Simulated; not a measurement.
Reaction (formal exchange of groups at the Se–C bond): `O/C=C(/Cl)[SeH]` + `BF` → `FB[SeH]` + `O/C=C\Cl`

Program: an electronic-structure code. Geometries: PBE0-D4/def2-TZVP. ΔE: electronic, gas phase. CCSD(T)/CBS is the MP2 limit (def2-TZVPP, def2-QZVPP) plus CCSD(T) − MP2 in def2-TZVPP, frozen cores. This one scheme is used for every species. Double bonds are as drawn, so ΔE can hold a change between cis and trans. Functionals use def2-TZVPP. For Se outer-core shells are correlated without core-valence functions, which leaves a few kJ/mol of doubt a bond. Scalar relativity is left out up to krypton. One conformer a species, not always the lowest.

```
             level  ΔE (kJ/mol)  difference from CCSD(T)/CBS
            PBE-D4       -143.5                         -3.7
           PBE0-D4       -144.9                         -5.1
        r2SCANh-D4       -149.0                         -9.2
      CAM-B3LYP-D4       -139.5                          0.3
            revPBE       -146.5                         -6.7
           r2SCANh       -150.2                        -10.4
           r2SCAN0       -150.5                        -10.7
           LC-ωPBE       -144.3                         -4.5
       HF/def2-SVP       -148.8                         -9.0
      MP2/def2-SVP       -139.6                          0.2
    MP2/def2-TZVPP       -133.9                          5.9
SCS-MP2/def2-TZVPP       -130.9                          8.9
CCSD(T)/def2-TZVPP       -138.2                          1.6
      HF/CBS(def2)       -142.8                         -3.0
     MP2/CBS(def2)       -135.4                          4.4
    CCSD/CBS(def2)       -140.9                         -1.1
       CCSD(T)/CBS       -139.8                            0
```

Largest T1 diagnostic among the species: 0.013.

The D4 term adds +7.0 kJ/mol with B3LYP and +3.8 kJ/mol with PBE0; it sums over pairs of atoms, weighted by their polarisabilities, and B3LYP, whose exchange is more repulsive, gets the larger term. In def2-TZVPP, CCSD(T) changes the Hartree–Fock value by +5.4 kJ/mol (the triples alone add +1.1 kJ/mol) and MP2 changes it by +9.8 kJ/mol. Leaving LDA and LC-ωPBE aside and taking each functional with its dispersion term where it has one, the values, not all of them listed here, spread over 15.1 kJ/mol, from r2SCAN0-D4 to BLYP-D4. LDA lies −4.7 kJ/mol from PBE without D4.

B3LYP here is the variant with VWN-RPA as its local correlation; programs differ in this.

CCSD(T)/CBS has its own doubt, a few kJ/mol and more with outer-core shells, so smaller differences from it don't rank the levels.

Wall times of runs on species here (4 to 8 atoms): BLYP-D4/def2-TZVPP single point (4 runs), 0.3 to 3.4 s each; PBE0-D4/def2-TZVPP single point (4 runs), 0.3 to 6 s each; B3LYP-D4/def2-TZVPP single point (4 runs), 0.45 to 9 s each; r2SCANh-D4/def2-TZVPP single point (4 runs), 0.65 to 9 s each; MP2/def2-QZVPP single point (3 runs), 8 to 28 s each; PBE0-D4/def2-TZVP vibrational analysis (4 runs), 2.1 s to 2.3 min each. They ran on 2 to 4 threads of Arm Neoverse V1 (where recorded). Some hosts were shared with other jobs. The program was a development build.
